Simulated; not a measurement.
Charge is removed step by step from the 5s down level of Er, starting from [Kr] 4d10 4f12 5s(up 1, down 1) 5p6 6s2. All-electron calculation, scalar-relativistic Kohn-Sham, LDA (Slater exchange, Perdew-Wang correlation), spin-polarised, spherical densities, finite nucleus; open shells are filled with parallel spins first (spin-orbit coupling, left out, can overturn this in heavy ions); Fermi nuclear charge, rms radius 5.2516 fm. Program: a radial shooting solver on a logarithmic mesh with Libxc functionals. At the starting occupation the eigenvalue is -51.591 eV. Estimate the energy to remove one whole electron from this level, the eigenvalue at the end, and how far E(n) bends from a straight line.

Answer. Delta-SCF 57.416 eV; final eigenvalue -63.660 eV; the deviation from the straight line is -1.513 eV at 0.5 electron removed, the largest on the grid computed. Slater's transition state (half an electron removed) gives 57.381 eV. Integrating minus the eigenvalue over the occupation (Janak's theorem) gives 57.462 eV. In this scalar-relativistic scheme the density is built from large components alone, so the theorem holds only approximately. The mean slope of the eigenvalue, de/dn, is 12.1 eV per electron.

Cost: 9 timed runs behind this took 0.28 to 0.34 s of wall time each (median 0.32 s), on one thread (processor not recorded).
